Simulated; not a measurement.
Reactions of `OC[Te][GeH3]`.

Gas-phase electronic energies from the program, PBE0-D4/def2-TZVP geometries. CCSD(T)/CBS adds triple-zeta CCSD(T) − MP2 to the extrapolated MP2 energy (def2 sets, frozen cores). This one scheme is used for every species. Double bonds are as drawn, so ΔE can hold a change between cis and trans. Functionals use def2-TZVPP. def2 core potentials past Kr. For Ge, Te outer-core shells are correlated without core-valence functions, which leaves a few kJ/mol of doubt a bond. Scalar relativity is left out up to krypton. Each species was taken in one conformer, which may not be the lowest.

| reaction | PBE0-D4 (kcal/mol) | CCSD(T)/CBS(def2) (kcal/mol) |
| --- | --- | --- |
| `OC[Te][GeH3]` + H–F → `[F][GeH3]` + `OC[TeH]` | 4.4 | 4.2 |
| `OC[Te][GeH3]` + `C=COCC` → `C[Te][GeH3]` + `C=COCCO` | -1.9 | -2.8 |
| `OC[Te][GeH3]` + `[CH3][AlH][SH]` → `[CH3][AlH][S][GeH3]` + `OC[TeH]` | 3.9 | 3.7 |
| `OC[Te][GeH3]` + `C=COC` → `C=COCCO` + `[GeH3][TeH]` | -4.3 | -3.9 |
| `OC[Te][GeH3]` + `O[SiH2]S` → `O[SiH2][S][GeH3]` + `OC[TeH]` | 4.2 | 4.1 |
| `OC[Te][GeH3]` + `BO` → `B[O][GeH3]` + `OC[TeH]` | 12.2 | 10.5 |
| `OC[Te][GeH3]` + `C=C(N)O` → `C=C(N)[O][GeH3]` + `OC[TeH]` | 12.5 | 10.2 |
| `OC[Te][GeH3]` + `N=CBO` → `OC[TeH]` + `OB/C=[N]/[GeH3]` | 20.3 | 19.1 |
| `OC[Te][GeH3]` + `CO[SiH2]N` → `CO[SiH2][NH][GeH3]` + `OC[TeH]` | 15.3 | 13.8 |
| `OC[Te][GeH3]` + `C/C=C\F` → `[GeH3][TeH]` + `C/C(=C/F)CO` | -2.7 | -1.8 |

Largest T1 diagnostic: 0.014, for `N=CBO`.

Wall-clock times of runs on species here (2 to 14 atoms): PBE0-D4/def2-TZVPP single point (23 runs), 0.15 to 15 s each on 2 to 4 threads, plus one NVIDIA H100 GPU for 2 of the runs; PBE0-D4/def2-TZVP vibrational analysis (14 runs), 1.2 s to 2.7 min each on 2 to 4 threads. They ran on various AMD EPYC and Arm Neoverse processors (where recorded). Some hosts and some GPUs were shared with other jobs. The program was a development build.
